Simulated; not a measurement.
Species: Bk2.5+. Configuration: [Rn] 5f7.5 6d1 (fractional occupations, a model configuration).

All-electron calculation, scalar-relativistic Kohn-Sham, r2SCAN, spin-unpolarised, spherical densities, finite nucleus; meta-GGA in the generalised Kohn-Sham scheme; Fermi nuclear charge, rms radius 5.82 fm (estimated from 0.836 A^(1/3) + 0.57 fm). Program: a radial shooting solver on a logarithmic mesh with Libxc functionals.

Energy parts (eV):
| part | energy |
|---|---|
| total | -872139.61 |
| kinetic | 1048950.47 |
| electron-nucleus | -2226675.34 |
| Hartree | 319711.07 |
| exchange-correlation | -14125.81 |

Orbitals (lengths in bohr, moments of r in powers of bohr):
1s: occ. 2; eigenvalue (eV) -132228.7; <r^4> 1.472e-07
2s: occ. 2; eigenvalue (eV) -25298.71; <r^4> 0.00001960
2p: occ. 6; eigenvalue (eV) -20615.22; <r^4> 0.00001889
3s: occ. 2; eigenvalue (eV) -6531.349; <r^4> 0.0006881
3p: occ. 6; eigenvalue (eV) -5243.294; <r^4> 0.0008570
3d: occ. 10; eigenvalue (eV) -4211.189; <r^4> 0.0006682
4s: occ. 2; eigenvalue (eV) -1743.392; <r^4> 0.01350
4p: occ. 6; eigenvalue (eV) -1322.245; <r^4> 0.01924
4d: occ. 10; eigenvalue (eV) -927.3094; <r^4> 0.02385
4f: occ. 14; eigenvalue (eV) -521.0525; <r^4> 0.02532
5s: occ. 2; eigenvalue (eV) -417.1080; <r^4> 0.2299
5p: occ. 6; eigenvalue (eV) -284.0444; <r^4> 0.3818
5d: occ. 10; eigenvalue (eV) -150.5175; <r^4> 0.7425
6s: occ. 2; eigenvalue (eV) -80.0308; <r^4> 5.333
6p: occ. 6; eigenvalue (eV) -47.6250; <r^4> 12.64
5f: occ. 7.5; eigenvalue (eV) -28.5602; <r^4> 5.068
6d: occ. 1; eigenvalue (eV) -19.1463; <r^4> 69.99

The highest occupied level is 6d at -19.146 eV. Summed over all electrons, <r^2> = 55.11 bohr^2, which gives a Langevin (diamagnetic) susceptibility term of -43.7 x 10^-6 cm^3/mol.

Cost: the calculation behind this took 0.12 s of wall time on one thread (processor not recorded).
